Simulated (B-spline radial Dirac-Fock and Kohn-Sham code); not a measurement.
How the binding energies of Es⁵³⁺ add up

System: Es⁵³⁺, configuration [Kr] 4d10; nuclear rms radius 5.8505 fm (A = 252).

Input file task.json (cfg lists n, l and occupation; rrms is the nuclear radius in fm):

```json
{"items": [{
  "Z": 99,
  "q": 53,
  "cfg": [[1, 0, 2], [2, 0, 2], [2, 1, 6], [3, 0, 2], [3, 1, 6], [3, 2, 10], [4, 0, 2], [4, 1, 6], [4, 2, 10]],
  "A": 252,
  "rrms": 5.8505,
  "do": ["binding"]
}]}
```

Command: `python xray_run.py task.json out`

The computed values come from a radial B-spline solver: Dirac-Fock energy differences between relaxed states, corrected for Breit and QED terms. The model has no electron correlation. Energies are counted from the vacuum level.

All terms are in eV, carry their sign (relaxation lowers the binding energy) and add up to the binding energy; ⟨r⟩ is the mean radius of the orbital in the initial state.

```
subshell  −ε (Koopmans)  relaxation    Breit  self-energy  vacuum polarisation  binding energy  ⟨r⟩ (bohr)
      1s       142152.0      -78.69  -623.64      -463.47               129.68        141115.9       0.012
      2s        29688.2      -34.31   -82.30       -79.94                21.87         29513.5       0.050
   2p1/2        28768.2      -40.61  -135.37       -10.24                 3.39         28585.3       0.040
   2p3/2        23214.2      -33.08   -68.72        -7.52                -0.60         23104.3       0.051
      3s         9702.5      -10.59   -17.98       -19.13                 5.28          9660.0       0.130
   3p1/2         9287.5      -11.94   -29.22        -3.01                 0.92          9244.2       0.122
   3p3/2         7947.6       -9.39   -14.39        -2.16                -0.18          7921.4       0.141
   3d3/2         7315.6      -12.03   -12.75         1.06                -0.21          7291.6       0.121
   3d5/2         7057.6      -11.12    -8.73         0.43                -0.19          7038.0       0.127
      4s         4294.5       -1.91    -5.62        -6.02                 1.67          4282.6       0.268
   4p1/2         4102.6       -2.10    -8.91        -0.93                 0.30          4091.0       0.264
   4p3/2         3676.8       -1.61    -4.24        -0.69                -0.06          3670.2       0.293
   4d3/2         3379.4       -1.86    -3.65         0.31                -0.07          3374.2       0.282
   4d5/2         3297.8       -1.66    -2.41         0.11                -0.06               ?       0.290
```

Q: Which binding energy belongs in the row of 4d5/2?

A: 3293.8 eV, the sum of the terms in that row (to rounding).

For the deepest level, K (1s), the Breit terms make up -0.442 % of the binding energy, QED -0.237 % and orbital relaxation -0.056 %.

Going to the tabulated ground configuration of the next ion removes an electron from N5 (4d5/2), computed at 3293.8 eV. NIST lists 3294 ± 5 eV as the ionisation energy of this species (theoretical), +0.18 eV from the computed value, within the stated uncertainty.
